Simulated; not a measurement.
Program: an electronic-structure code. Geometries: PBE0-D4/def2-TZVP. ΔE: electronic, gas phase. CCSD(T)/CBS is the MP2 limit (def2-TZVPP, def2-QZVPP) plus CCSD(T) − MP2 in def2-TZVPP, frozen cores. One conformer a species, not always the lowest.

Reaction (substitution at a C–C bond): `CC1[CH2][AlH][SiH2]1` + `NC(O)(F)F` → `COC(N)(F)F` + `[CH2]1C[SiH2][AlH]1`

| species | CCSD(T)/CBS(def2) energy (Eh) |
| --- | --- |
| `CC1[CH2][AlH][SiH2]1` | -650.63254 |
| `NC(O)(F)F` | -369.33079 |
| `COC(N)(F)F` | -408.57460 |
| `[CH2]1C[SiH2][AlH]1` | -611.37157 |

(1) Work out ΔE.

Largest T1 diagnostic among the species: 0.012.

Results:

(1) ΔE = (-408.57460) + (-611.37157) − (-650.63254) − (-369.33079) = 0.01716 Eh = +0.47 eV.

In def2-TZVPP, CCSD(T) changes the Hartree–Fock value by +0.13 eV (the triples alone add +0.01 eV) and MP2 changes it by +0.20 eV. The D4 term adds +0.04 eV with B3LYP and +0.02 eV with PBE0; it sums over pairs of atoms, weighted by their polarisabilities, and B3LYP, whose exchange is more repulsive, gets the larger term.

B3LYP here is the variant with VWN-RPA as its local correlation; programs differ in this.

Wall times of runs on species here (8 to 14 atoms): PBE0-D4/def2-TZVPP single point (4 runs), 2.9 to 3.8 s each; CCSD(T)/def2-TZVPP single point (4 runs), 2.2 to 11 min each. They ran on 2 to 4 threads of various AMD EPYC, Arm Neoverse and Intel Xeon processors. The hosts were shared, and the program was a development build.
